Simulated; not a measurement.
Reactions of C$_{8}$H$_{16}$O$_{2}$, SMILES `CCCCC(=O)OC(C)C`.

Computed with an electronic-structure code on PBE0-D4/def2-TZVP structures; ΔE is electronic, products minus reactants. CBS: MP2 limit from def2 TZ/QZ plus the TZ coupled-cluster correction, frozen cores. This one scheme is used for every species, atoms too. For atomizations the MP2-based limit and the directly extrapolated one differ by several kJ/mol either way, and by 10 to 25 for some Ge, Se and Sn compounds, so smaller differences from it don't rank the levels. Functionals use def2-TZVPP. Open shells (•) are unrestricted, without spin–orbit coupling. Spin–orbit coupling would lower the free atoms: a little for C, O. One conformer a species, not always the lowest.

```tsv
reaction	PBE-D4 (kJ/mol)	MP2/CBS(def2) (kJ/mol)
`CCCCC(=O)OC(C)C` + `BO` → `BOCCC` + `CC(=O)OC(C)C`	32	45
`CCCCC(=O)OC(C)C` + `CC(C)(C)O` → `CC(C)OC(C)(C)C` + `CCCCC(=O)O`	8	10
`CCCCC(=O)OC(C)C` + CH₃OH → `CCCOC` + `CC(=O)OC(C)C`	22	34
`CCCCC(=O)OC(C)C` → `COC1(OC)CCCCC1`	101	87
`CCCCC(=O)OC(C)C` + CH₄ → `CC(=O)OC(C)C` + `CCCC`	8	11
`CCCCC(=O)OC(C)C` → `CCCCC(=O)O` + `C=CC`	80	85
`CCCCC(=O)OC(C)C` + H₂ → `CC(=O)OC(C)C` + `CCC`	-59	-53
`CCCCC(=O)OC(C)C` → 8 C• + 16 H• + 2 O•	10989	10893
`CCCCC(=O)OC(C)C` + `CC(=O)O` → `CC(=O)OC(C)C` + `CCCCC(=O)O`	-1	0
```

Question: Give the CCSD(T)/CBS values in the same order. (Best estimate.)

Answer: Computed: 38, 11, 29, 88, 10, 79, -57, 10730, -1 kJ/mol.

Largest T1 diagnostic: 0.015, for `CC(=O)O`.

Wall-clock times of runs on species here (2 to 26 atoms): PBE0-D4/def2-TZVPP single point (16 runs), 0.05 to 10 s each on 2 to 4 threads, plus one NVIDIA H100 GPU for 5 of the runs; PBE0-D4/def2-TZVP vibrational analysis (9 runs), 0.15 s to 3.6 min each on 2 to 4 threads. They ran on various AMD EPYC and Arm Neoverse processors (where recorded). Some hosts and some GPUs were shared, and the program was a development build.
